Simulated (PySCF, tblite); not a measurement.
Isomers of C8H9OP, one GFN2-xTB conformer each. Single-point energies are computed at PBE0/pcSseg-1 (PySCF, gas phase, no added dispersion term), electronic only.

```csv
SMILES,GFN2-xTB relative energy (kcal/mol)
CC(=O)c1ccpcc1C,14.4
O=[P@@H]1C[C@@H]1c1ccccc1,0.0
```

Conformers: `[CH3:1][C:2](=[O:3])[c:4]1[cH:5][cH:6][p:7][cH:8][c:9]1[CH3:10]` with C1–C2–C4–C5 34°; `[O:1]=[P@@H:2]1[CH2:3][C@@H:4]1[c:5]1[cH:6][cH:7][cH:8][cH:9][cH:10]1` with C3–C4–C5–C6 -39°.

Problem. What does PBE0/pcSseg-1 give for the same structures?

Solution. 
```json
{"SMILES": "CC(=O)c1ccpcc1C", "PBE0/pcSseg-1 E (Eh)": "-726.19414", "PBE0/pcSseg-1 (kcal/mol)": "0.0", "GFN2-xTB (kcal/mol)": "14.4", "point group": "C1"}
{"SMILES": "O=[P@@H]1C[C@@H]1c1ccccc1", "PBE0/pcSseg-1 E (Eh)": "-726.17270", "PBE0/pcSseg-1 (kcal/mol)": "13.5", "GFN2-xTB (kcal/mol)": "0.0", "point group": "C1"}
```

GFN2-xTB puts O=[P@@H]1C[C@@H]1c1ccccc1 lowest instead. As drawn, the lower has a C=O bond, which the higher lacks; the higher has a three-membered ring and a P=O bond, which the lower lacks.

Problem. Which frontier levels, dipoles and rotational constants go with these structures?

Solution. 
```tsv
SMILES	HOMO (eV, PBE0/pcSseg-1)	LUMO (eV)	dipole (D)	A, B, C (MHz)
CC(=O)c1ccpcc1C	-7.32	-2.24	1.84	2108, 865.2, 636.3
O=[P@@H]1C[C@@H]1c1ccccc1	-6.78	-0.43	3.58	2737, 723.5, 642.0
```

Problem. What happens when harmonic zero-point energies from GFN2-xTB frequencies are added?

Solution. 
```csv
SMILES,ZPE (kcal/mol),electronic (kcal/mol),with ZPE (kcal/mol)
CC(=O)c1ccpcc1C,91.3,0.0,0.0
O=[P@@H]1C[C@@H]1c1ccccc1,90.7,13.5,12.8
```

The zero-point energies span 0.6 kcal/mol. The order is unchanged.

Wall times with 19 atoms in the input: PBE0/pcSseg-1 NMR shielding in PySCF (2 runs), 44 to 60 s each. They ran on one thread of Arm Neoverse V1 or Intel Xeon Platinum 8488C. The hosts were shared, so the times are rough.
